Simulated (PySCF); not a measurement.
Isomers of C6H14Ge. Theory: PySCF 2.14.0, PBE0-D3(BJ)/def2-SVP geometry optimisation, gas phase. Energies are electronic, without zero-point or thermal terms, for one conformer each. No frequencies were run at this level. Point groups hold within 0.08 Å.

Task: Order them by energy at this level, lowest first, and give relative energies in kJ/mol.
A. `[CH3:1][GeH:2]1[CH2:3][CH2:4][CH2:5][CH2:6][CH2:7]1` with C1–Ge2–C3–C4 -74°, Ge2–C3–C4–C5 -56°, C3–C4–C5–C6 67°, C4–C5–C6–C7 -67°
B. `[CH3:1][CH:2]([CH3:3])[GeH:4]1[CH2:5][CH2:6][CH2:7]1` with C1–C2–Ge4–C5 164°, C2–Ge4–C5–C6 -131°, Ge4–C5–C6–C7 20°, C5–C6–C7–Ge4 -20°, C2–Ge4–C7–C6 133°
C. `[CH2:1]=[C:2]([CH3:3])[C@@H:4]([CH3:5])[CH2:6][GeH3:7]` with C1–C2–C4–C5 120°, C2–C4–C6–Ge7 52°

Result: A (0.0), B (102.6), C (126.5).

As drawn, the highest has a C=C bond outside aromatic rings, which the lowest lacks.

| SMILES | E (Eh) | E rel (kJ/mol) | dipole (D) | point group | A, B, C (MHz) |
| --- | --- | --- | --- | --- | --- |
| [CH3][GeH]1[CH2]CCC[CH2]1 | -2313.12319 | 0.0 | 0.54 | near Cs | 2650, 1500, 1256 |
| C[CH](C)[GeH]1[CH2]C[CH2]1 | -2313.08413 | 102.6 | 0.69 | C1 | 3322, 1239, 1165 |
| C=C(C)[C@@H](C)[CH2][GeH3] | -2313.07501 | 126.5 | 1.12 | C1 | 2461, 1019, 870.5 |

Task: How do the relative energies change in single points at PBE0/pcSseg-1 (no added dispersion term) on the same geometries?

Result: 
| SMILES | PBE0-D3(BJ)/def2-SVP (kJ/mol) | PBE0/pcSseg-1 (kJ/mol) | shift |
| --- | --- | --- | --- |
| [CH3][GeH]1[CH2]CCC[CH2]1 | 0.0 | 0.0 | 0.0 |
| C[CH](C)[GeH]1[CH2]C[CH2]1 | 102.6 | 99.0 | -3.6 |
| C=C(C)[C@@H](C)[CH2][GeH3] | 126.5 | 121.0 | -5.5 |

Each column counts from its own lowest isomer. The order is unchanged; the largest shift is 5.5 kJ/mol.

Wall times with 21 atoms in the input: PBE0/pcSseg-1 NMR shielding (3 runs), 54 to 85 s each; PBE0-D3(BJ)/def2-SVP geometry optimisation (3 runs), 2.6 to 3.5 min each. They ran on one thread of Arm Neoverse N1 or Intel Xeon at 2.7 GHz (where recorded). This isn't a like-for-like benchmark. Some hosts were shared with other jobs, which can slow a run.
